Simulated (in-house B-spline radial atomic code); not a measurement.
**Lr⁺: [Rn] 5f14 7s2**

All numbers are computed (Dirac-Kohn-Sham PBE0, spherical fractional occupations; Fermi nucleus of rms radius 5.94651 fm) with a radial B-spline atomic code at the basis-set limit, not measured.

Effective charges: Z_r = [3n² - l(l+1)]/(2<r>) from the radius, Z_e = n√(-2ε) from the energy, and Slater's rules. Values are occupation-weighted means over j. An effective charge above Z reflects the relativistic contraction of the inner shells.

```csv
shell,electrons,ε (eV),<r> (bohr),Z_r,Z_e,Slater
1s,2,-153490,0.01143,131.19,106.21,102.70
2s,2,-30045,0.04704,127.55,93.98,98.85
2p,6,-24573,0.04524,110.53,85.00,98.85
3s,2,-7876.2,0.1233,109.46,72.18,91.75
3p,6,-6363,0.129,96.89,64.88,91.75
3d,10,-4966.8,0.1202,87.39,57.32,81.85
4s,2,-2151,0.2656,90.37,50.29,75.25
4p,6,-1648.9,0.2884,79.76,44.04,75.25
4d,10,-1133.2,0.3012,69.73,36.51,63.85
4f,14,-668.29,0.2901,62.05,28.03,52.45
5s,2,-513.69,0.5371,69.82,30.72,45.35
5p,6,-348.29,0.6061,60.22,25.30,45.35
5d,10,-171.73,0.7047,48.95,17.76,31.85
6s,2,-81.858,1.179,45.79,14.72,13.35
6p,6,-42.099,1.489,35.60,10.55,13.35
5f,14,-22.03,0.9897,31.83,6.36,20.45
7s,2,-12.105,3.208,22.91,6.60,3.85
```

The least bound orbital is 7s1/2 at -12.11 eV, and it is also the most diffuse (<r> = 3.208 bohr).

Spin-orbit splittings of the orbital energies (j = l + 1/2 above j = l - 1/2 when positive): 2p 6832 eV, 3p 1623 eV, 3d 303.7 eV, 4p 447.7 eV, 4d 78.12 eV, 4f 22.02 eV, 5p 118.5 eV, 5d 17.49 eV, 6p 19.03 eV, 5f 2.719 eV.

For the 1s electron the small component carries 16.7 % of the norm, the zero-frequency Breit interaction raises the level by 766.5 eV, self-energy by 565.6 eV, and vacuum polarisation lowers it by 169.3 eV.

Run time: the run behind this took 4.4 s on one thread (processor not recorded).
